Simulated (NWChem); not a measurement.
```
                  SMILES     formula       geometry optimised at
-  ---------------------  ----------  --------------------------
A  C[Si@H](F)[SiH](Cl)Cl  CH5Cl2FSi2               PBE0/def2-SVP
B          O[Si](F)(F)CF    CH3F3OSi  B3LYP/6-31G* (spherical d)
C    N[Si@@H](O)[SiH2]Cl   Si2NH6OCl               PBE0/def2-SVP
D    N[Si@](O)([SiH3])Cl   Si2NH6OCl               PBE0/def2-SVP
```

Problem. Rank by dipole moment, lowest first, as NWChem gives it at TPSSh/def2-TZVP. Flexible species stand in one conformer each, which need not be the lowest.

Solution. C (1.53 D), B (2.07 D), D (2.58 D), A (2.84 D)
